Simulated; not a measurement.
Cn I, 112 electrons, occupied as [Rn] 5f14 6d10 7s1.5 6f0.5 (fractional occupations, a model configuration). Method: scalar-relativistic Kohn-Sham, PBE, spin-unpolarised, spherical densities, finite nucleus; Fermi nuclear charge, rms radius 6.07 fm (estimated from 0.836 A^(1/3) + 0.57 fm); computed with a radial shooting solver on a logarithmic mesh with Libxc functionals.

Normalised radial functions P(r) = r R(r), r in bohr:

r              5f
0.003697   0.0000
0.005428   0.0001
0.007969   0.0003
0.01161    0.0010
0.01704    0.0038
0.02502    0.0134
0.03673    0.0440
0.05392    0.1281
0.07917    0.3132
0.1162     0.5943
0.1706     0.7612
0.2505     0.4047
0.3678    -0.5326
0.54      -1.2768
0.7928    -1.1437
1.164     -0.5521
1.709     -0.1476
2.509     -0.0201
3.683     -0.0011
5.364     0.0000
7.876     0.0000
11.56     0.0000
16.98     0.0000
24.92      0.0000
36.59      0.0000
53.72      0.0000
78.87      0.0000

5f: eigenvalue -76.534 eV, 1 radial node at r = 0.301 bohr, <r> = 0.709 bohr, 90 % of the charge inside 1.07 bohr.

Empty levels of this run are not shown, since the potential may be unsettled where no density lies.

The calculation behind this took 2 s (wall time) on one thread (processor not recorded).
